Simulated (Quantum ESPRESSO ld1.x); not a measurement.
Results of a calculation; reference values are marked as such.
All-electron atom: Pa III in [Rn] 5f2 6d1. Code: ld1.x of Quantum ESPRESSO 7.5. Model: Dirac Kohn-Sham, LDA (Slater exchange, VWN5 correlation), spin-unpolarised, spherical densities, point nucleus; open shells fill j = l - 1/2 first.

X-ray form factor f0, the Fourier transform of the density (f0(0) = 89):

sin(theta)/lambda (1/angstrom),f0 (electrons)
0.05,87.887
0.1,84.890
0.15,80.771
0.2,76.269
0.25,71.867
0.3,67.790
0.4,60.737
0.5,54.836
0.6,49.721
0.8,41.324
1,34.930
1.25,28.769
1.5,23.910
2,17.448

Timing: the run behind this needed 1.3 s of wall time on one thread (processor not recorded).
